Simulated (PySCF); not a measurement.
C7H7O (SMILES [CH2]c1ccc(O)cc1), doublet (typed; the unrestricted solution is spin-contaminated), at a GFN2-xTB geometry.

The PySCF input:
```python
from pyscf import gto, scf, cc

mol = gto.M(
    atom='''
C    -2.818338    0.033977    0.261488
C    -1.447947    0.013488    0.133730
C    -0.737477   -1.196442   -0.117320
C     0.623604   -1.214070   -0.243791
C     1.360160   -0.028823   -0.128112
O     2.710769   -0.093964   -0.260952
C     0.693229    1.174806    0.118009
C    -0.670152    1.200705    0.245963
H    -3.347230    0.950289    0.450782
H    -3.399272   -0.866022    0.175617
H    -1.300335   -2.113312   -0.207435
H     1.159120   -2.131156   -0.433806
H     3.093877    0.786061   -0.160172
H     1.266857    2.089354    0.206787
H    -1.177650    2.134648    0.436029
''',
    basis='sto-3g',
    charge=0,
    spin=1,
    verbose=3,
)

mf = scf.UHF(mol)
mf.kernel()

mycc = cc.CCSD(mf)
mycc.kernel()
et = mycc.ccsd_t()
print('E(CCSD(T)) = %.10f' % (mycc.e_tot + et))
```

Task: What total energy does CCSD(T)/STO-3G (PySCF) give?

Result: -340.199597 Ha

Task: What nuclear repulsion energy does CCSD(T)/STO-3G give?

Result: 334.5119 Eh

Task: Predict the SCF-reference Mulliken (on the basis functions themselves) charges in atom order from CCSD(T)/STO-3G.

Result: C1 -0.12, C2 -0.01, C3 -0.06, C4 -0.08, C5 0.12, O6 -0.30, C7 -0.09, C8 -0.05, H9 0.06, H10 0.06, H11 0.06, H12 0.07, H13 0.21, H14 0.06, H15 0.06

Task: Give the SCF-reference dipole moment at the level CCSD(T)/STO-3G.

Result: 1.28 D

Task: Give the SCF-reference HOMO energy at the level CCSD(T)/STO-3G.

Result: -6.56 eV

Task: Predict the MP2 correlation energy from CCSD(T)/STO-3G.

Result: -0.3434 Eh

These values belong to the state on which the SCF converged, which isn't shown to be the lowest.
